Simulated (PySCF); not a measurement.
Here is a job for PySCF.
```python
from pyscf import gto, scf, cc

mol = gto.Mole()
mol.atom = '''
    Si   -0.006391   -0.001951    0.085235
    H     0.045667    1.283842   -0.567511
    H     0.043812   -1.256535   -0.625785
'''
mol.basis = 'sto-3g'
mol.charge = 0
mol.spin = 2
mol.verbose = 4
mol.build()

mf = scf.UHF(mol)
mf.kernel()

mycc = cc.CCSD(mf, frozen=5)
mycc.kernel()
et = mycc.ccsd_t()
print('E(CCSD(T)) = %.10f' % (mycc.e_tot + et))
```

Q: Predict the nuclear repulsion energy at this geometry.

A: 10.4769 Eh

Q: Predict the SCF-reference HOMO energy from CCSD(T)/STO-3G.

A: -5.14 eV

The nuclear repulsion depends only on the geometry, not on the method or the electronic state. The HOMO is the highest occupied alpha orbital of the UHF triplet, whereas silylene's true ground state is a singlet.
